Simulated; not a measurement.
The same redistribution along the group B, Ga, In.

Program: an electronic-structure code. Geometries: PBE0-D4/def2-TZVP. ΔE: electronic, gas phase. CCSD(T)/CBS adds triple-zeta CCSD(T) − MP2 to the extrapolated MP2 energy (def2 sets, frozen cores). Functionals use def2-TZVPP. Elements past krypton have def2 core potentials. For Ga, Ge, In outer-core shells are correlated without core-valence functions, which leaves a few kJ/mol of doubt a bond. Scalar relativity is left out up to krypton.

```tsv
reaction	CCSD/CBS(def2) (eV)	ωB97X-V (eV)	PBE-D4 (eV)	r2SCAN-D4 (eV)	CCSD(T)/CBS(def2) (eV)
`CB(C)[SiH3]` + `F[C]1=[CH][GeH]1[F]` → `F[C]1=[CH][GeH]1[SiH3]` + `CB(C)F`	-1.47	-1.40	-1.44	-1.46	-1.48
`[CH3][Ga]([CH3])[SiH3]` + `F[C]1=[CH][GeH]1[F]` → `F[C]1=[CH][GeH]1[SiH3]` + `[CH3][Ga]([CH3])[F]`	-0.65	-0.61	-0.62	-0.64	-0.66
`[CH3][In]([CH3])[SiH3]` + `F[C]1=[CH][GeH]1[F]` → `F[C]1=[CH][GeH]1[SiH3]` + `[CH3][In]([CH3])[F]`	-0.32	-0.26	-0.33	-0.31	-0.34
```

Largest T1 diagnostic: 0.014, for `F[C]1=[CH][GeH]1[SiH3]`.

Wall times of runs on species here: PBE0-D4/def2-TZVP vibrational analysis (6 runs), 57 s to 3.9 min each. They ran on 4 threads of various AMD EPYC and Arm Neoverse processors (where recorded). Some shared hosts; development build.
